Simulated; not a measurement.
Reactions of `O[SiH](O)N[SiH2]Cl`.

Program: an electronic-structure code. Geometries: PBE0-D4/def2-TZVP. ΔE: electronic, gas phase. CCSD(T)/CBS adds triple-zeta CCSD(T) − MP2 to the extrapolated MP2 energy (def2 sets, frozen cores). This one scheme is used for every species. DFT in def2-TZVPP. Elements past krypton have def2 core potentials. For Ge, Sn outer-core shells are correlated without core-valence functions, which leaves a few kJ/mol of doubt a bond. Scalar relativity is left out up to krypton. Each species was taken in one conformer, which may not be the lowest.

| reaction | CCSD(T)/CBS(def2) (kJ/mol) |
| --- | --- |
| `O[SiH](O)N[SiH2]Cl` + `N[SiH3]` → `[SiH3]N[SiH2]Cl` + `N[SiH](O)O` | -1 |
| `O[SiH](O)N[SiH2]Cl` + `CN[SiH2]F` → `CN([SiH2]F)[SiH2]Cl` + `N[SiH](O)O` | ? |
| `O[SiH](O)N[SiH2]Cl` + `CN[SiH2]O` → `CN([SiH2]O)[SiH2]Cl` + `N[SiH](O)O` | 6 |
| `O[SiH](O)N[SiH2]Cl` + `C=C[SiH3]` → `[SiH3]/C=C\[SiH2]Cl` + `N[SiH](O)O` | 78 |
| `O[SiH](O)N[SiH2]Cl` + `[OH][SnH3]` → `Cl[SiH2][O][SnH3]` + `N[SiH](O)O` | -59 |
| `O[SiH](O)N[SiH2]Cl` + `[SH][GeH2][Cl]` → `Cl[SiH2][S][GeH2][Cl]` + `N[SiH](O)O` | ? |

**Question.** Fill in the missing values. (Best estimate.)

**Answer.** The calculation gave: `O[SiH](O)N[SiH2]Cl` + `CN[SiH2]F` → `CN([SiH2]F)[SiH2]Cl` + `N[SiH](O)O`: +6.1 kJ/mol; `O[SiH](O)N[SiH2]Cl` + `[SH][GeH2][Cl]` → `Cl[SiH2][S][GeH2][Cl]` + `N[SiH](O)O`: +4.0 kJ/mol.

Largest T1 diagnostic: 0.014, for `[OH][SnH3]`.

Wall-clock times of runs on species here (6 to 14 atoms): PBE0-D4/def2-TZVPP single point (14 runs), 0.6 to 15 s each on 2 to 4 threads, plus one NVIDIA H100 GPU for 4 of the runs; PBE0-D4/def2-TZVP vibrational analysis (8 runs), 15 s to 3.2 min each on 2 to 4 threads. They ran on various AMD EPYC and Arm Neoverse processors (where recorded). Some hosts and some GPUs were shared, and the program was a development build.
